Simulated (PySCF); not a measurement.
Method: PBE-D3(BJ)/def2-TZVP // r2SCAN-D4/def2-SVP (PySCF). Isolated molecules, 0 K electronic values unless said otherwise. One relaxed conformer stands for a flexible species; it need not be the lowest. 

Reference species: [W(Cl)2(NH2)4] (neutral, multiplicity 1).

LUMO: -3.26 eV
charge on the central atom (Mulliken): 0.98 e

Changed species: [W(Cl)4(NH2)2] (2 of 6 Cl replaced by NH2; the reference has 4 of 6 Cl replaced by NH2).

Q: Predict the effect on the LUMO and charge on the central atom (Mulliken).

A: the LUMO falls by 1.69 eV, to -4.95 eV; the charge on the central atom (Mulliken) rises by 0.03 e, to 1.01 e.
